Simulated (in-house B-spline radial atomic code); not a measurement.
## Response and correlation of the rutherfordium ion Rf⁴²⁺

Closed shell [Kr] 4d10 4f14 5s2. Computed with a B-spline radial code for spherical atoms: Dirac-Hartree-Fock, relativistic RPA (time-dependent Dirac-Hartree-Fock) for the response and second-order many-body perturbation theory for correlation, no-pair Dirac-Coulomb Hamiltonian, finite nucleus.

The configuration is carried over from the isoelectronic series.

Command:
```bash
python run_mb.py task.json out
```
Settings (nuclear radius in fm, box in bohr, cutoff in hartree):
```
basis_form          2
Z                   104
core_configuration  [Kr] 4d10 4f14 5s2
rms_radius          5.95324
mass_number         267
speed_of_light      137.036
box_radius          2.22
lmax                7
intervals           55
virtual_cutoff      270400.0
```

Run time, properties included: 12 s on 1 thread of Arm Neoverse V1, on a shared host.

```tsv
multipole (bohr³, bohr⁵, bohr⁷)	uncoupled	coupled RPA
dipole	0.054273	0.053688
quadrupole	0.0055444	0.0057531
octupole	0.0011327	?
```

Task: What is the coupled octupole polarisability?

Result: 0.0011849 atomic units, +5 % against the uncoupled value.

Task: Which subshells carry the dipole polarisability?

Result: 5s1/2 82.5 %, 4f7/2 7.5 %, 4f5/2 5.4 %.

Task: What does the dipole shielding factor come to?

Result: The dipole shielding factor is 0.591, against the exact N/Z = 62/104 = 0.596 of the non-relativistic theorem.

Dipole polarisability at imaginary frequency:

| u (Eh) | α(iu) (bohr³) |
| --- | --- |
| 0 | 0.05369 |
| 14.1 | 0.01916 |
| 42.3 | 0.0082 |
| 84.6 | 0.003646 |
| 141 | 0.001715 |
| 282 | 0.0005404 |
| 564 | 0.0001545 |
| 1410 | 2.675e-05 |

Task: What dispersion coefficients follow for two such ions (the dispersion part alone)?

Result: C6 = (3/π)∫α(iu)²du = 0.0216 hartree·bohr⁶ and C8 = 0.01676 hartree·bohr⁸.

Lowest J = 1 odd-parity excitations:

```
energy (eV)  oscillator strength  leading channel  weight
     89.299                0.227     5s1/2 → p1/2   0.997
     265.18                 1.87     5s1/2 → p3/2   0.995
     725.22               0.0701     4f5/2 → d3/2    0.81
      734.1                0.706     4f7/2 → d5/2   0.806
     754.81               0.0324     4f5/2 → d5/2   0.983
     761.64                0.206     5s1/2 → p1/2   0.998
     843.31               0.0323     5s1/2 → p3/2   0.999
     930.56                0.429     4d3/2 → p1/2   0.997
```

Second-order correlation energy by the highest angular momentum of the excited pair (hartree): s -0.04723, p -0.3497, d -0.724, f -1.221, g -1.281, h -0.4513, i -0.2103, k -0.1057.

Task: What is the second-order correlation energy at the partial-wave limit?

Result: The listed waves sum to -4.3903 hartree; extrapolating the increments as (l + 1/2)⁻⁴ gives -4.6065 hartree, -2.02 eV per electron.
